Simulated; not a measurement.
Results of a calculation; reference values are marked as such.
In+, 48 electrons, occupied as [Kr] 4d9 5p3 (not the ground configuration).

Level of theory: scalar-relativistic Kohn-Sham, SCAN, spin-polarised, spherical densities, finite nucleus; open shells are filled with parallel spins first (spin-orbit coupling, left out, can overturn this in heavy ions); meta-GGA in the generalised Kohn-Sham scheme; Fermi nuclear charge, rms radius 4.6156 fm (a radial shooting solver on a logarithmic mesh with Libxc functionals).

Energy parts (hartree):
part                        energy
total                  -5881.30357
kinetic                 6130.20234
electron-nucleus      -14190.65394
Hartree                 2339.02627
exchange-correlation    -159.87823

Orbitals (lengths in bohr, moments of r in powers of bohr; <r^-3> diverges for s and p1/2):
[
 {"orbital": "1s up", "occ.": "1", "eigenvalue (hartree)": "-1022.494", "<1/r>": "51.85", "<r^-3>": "-"},
 {"orbital": "1s down", "occ.": "1", "eigenvalue (hartree)": "-1022.490", "<1/r>": "51.85", "<r^-3>": "-"},
 {"orbital": "2s up", "occ.": "1", "eigenvalue (hartree)": "-154.2612", "<1/r>": "11.83", "<r^-3>": "-"},
 {"orbital": "2s down", "occ.": "1", "eigenvalue (hartree)": "-154.2512", "<1/r>": "11.83", "<r^-3>": "-"},
 {"orbital": "2p up", "occ.": "3", "eigenvalue (hartree)": "-138.3919", "<1/r>": "11.38", "<r^-3>": "4374"},
 {"orbital": "2p down", "occ.": "3", "eigenvalue (hartree)": "-138.3819", "<1/r>": "11.38", "<r^-3>": "4374"},
 {"orbital": "3s up", "occ.": "1", "eigenvalue (hartree)": "-30.05066", "<1/r>": "4.196", "<r^-3>": "-"},
 {"orbital": "3s down", "occ.": "1", "eigenvalue (hartree)": "-30.04450", "<1/r>": "4.195", "<r^-3>": "-"},
 {"orbital": "3p up", "occ.": "3", "eigenvalue (hartree)": "-24.80842", "<1/r>": "3.989", "<r^-3>": "803.7"},
 {"orbital": "3p down", "occ.": "3", "eigenvalue (hartree)": "-24.80043", "<1/r>": "3.989", "<r^-3>": "803.5"},
 {"orbital": "3d up", "occ.": "5", "eigenvalue (hartree)": "-16.70692", "<1/r>": "3.753", "<r^-3>": "109.9"},
 {"orbital": "3d down", "occ.": "5", "eigenvalue (hartree)": "-16.69465", "<1/r>": "3.753", "<r^-3>": "109.9"},
 {"orbital": "4s up", "occ.": "1", "eigenvalue (hartree)": "-5.18064", "<1/r>": "1.631", "<r^-3>": "-"},
 {"orbital": "4s down", "occ.": "1", "eigenvalue (hartree)": "-5.13251", "<1/r>": "1.630", "<r^-3>": "-"},
 {"orbital": "4p up", "occ.": "3", "eigenvalue (hartree)": "-3.60270", "<1/r>": "1.482", "<r^-3>": "140.3"},
 {"orbital": "4p down", "occ.": "3", "eigenvalue (hartree)": "-3.55491", "<1/r>": "1.482", "<r^-3>": "140.1"},
 {"orbital": "4d up", "occ.": "5", "eigenvalue (hartree)": "-1.31273", "<1/r>": "1.173", "<r^-3>": "13.12"},
 {"orbital": "4d down", "occ.": "4", "eigenvalue (hartree)": "-1.25612", "<1/r>": "1.184", "<r^-3>": "13.34"},
 {"orbital": "5p up", "occ.": "3", "eigenvalue (hartree)": "-0.46150", "<1/r>": "0.4510", "<r^-3>": "12.41"}
]

The highest occupied level is 5p up at -12.558 eV. Spin moment in Bohr magnetons: 4. The electron density at the nucleus is 1.794e+05 e/bohr^3 (large components only). The spin density at the nucleus is 0.6553 e/bohr^3 (1s -0.2456, 2s -0.3544, 3s 0.7312, 4s 0.5241). Summed over all electrons, <r^2> = 50.18 bohr^2, which gives a Langevin (diamagnetic) susceptibility term of -39.7 x 10^-6 cm^3/mol.

Timing: the calculation behind this took 0.25 s on one thread (processor not recorded).
